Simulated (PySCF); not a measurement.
Compound: C₇H₉O₂P.
SMILES with atom numbers: `[CH2:1]=[CH:2][C:3]1=[C:4]([CH3:5])[P@:6]1(=[O:7])[C:8]([CH3:9])=[O:10]`

Structure used (GFN2-xTB), in Å, numbered top down from 1:
```
atom  x, y, z in Å
C1    -1.3111   -2.7728   -0.4086
C2    -1.6163   -1.5302   -0.7700
C3    -0.9867   -0.3875   -0.1974
C4    -0.9714    0.9591   -0.1988
C5    -1.6236    2.1275   -0.8056
P6     0.1845    0.2678    1.0160
O7     0.0100    0.2863    2.4794
C8     1.9208    0.2818    0.3409
C9     2.9187    0.2769    1.4404
O10    2.1171    0.2962   -0.8386
H11   -0.5658   -2.9592    0.3485
H12   -1.7906   -3.6310   -0.8459
H13   -2.3641   -1.3290   -1.5281
H14   -1.9772    2.8071   -0.0298
H15   -2.4637    1.8159   -1.4252
H16   -0.9072    2.6722   -1.4217
H17    2.7409   -0.6003    2.0644
H18    2.7380    1.1480    2.0720
H19    3.9379    0.2805    1.0602
```

Definitions: NICS(0) = −σiso at the ring centroid; NICS(1) = −σiso and NICS(1)zz = −σzz at ±1 Å along the ring normal z. Level: GIAO PBE0/pcSseg-1 (PySCF, non-relativistic, gas phase) on the GFN2-xTB geometry, one conformer.

Ring bond lengths (Å), with Mayer bond orders in brackets: C3–C4 1.347 (1.46), C4–P6 1.814 (0.84), P6–C3 1.809 (0.82).

Question: What do the NICS probes read (ppm)?

Answer: 
```
    ring                                                     type  NICS(0)  NICS(1), two faces  NICS(1)zz, two faces  rms pucker (Å)  centre to ring atoms, mean (Å)
C3–C4–P6  3-membered ring with P; formal bonds 1 double, 2 single    -18.3        -10.0 / -6.6          -15.8 / -6.4            0.00                            0.96
```

Question: What do they say, and how far can they be read as aromaticity?

Answer: 
- C3–C4–P6: mean NICS(1)zz -11.1 ppm, shielded. P6 has four or more neighbours, and the NICS criterion for π rings isn't applied. The two faces differ by 9.4 ppm, so no symmetry operation interchanges them. NICS(0) lies 10 ppm below the mean NICS(1).

Question: At the second NICS(1) probe listed for ring C3–C4–P6, 1 Å off the ring, what do the in-plane components average?

Answer: The isotropic value is a third of the trace: (3 × -6.6 − (-6.4))/2 = -6.7 ppm.

Question: What are the shieldings of the ring atoms and their hydrogens in the same run (means over atoms taken as equivalent)?

Answer: 
```csv
atoms,environment,σ isotropic (ppm)
C3,fully substituted alkene carbon,30.6
C4,fully substituted alkene carbon,25.7
P6,phosphoryl phosphorus,427.2
```

The run took 48 s on an Arm Neoverse V1 with one thread, shared host with 32 logical CPUs at a one-minute load of 16, and the process peaked at 1.0 GiB of memory. This is the whole shielding run at PBE0/pcSseg-1, SCF included.
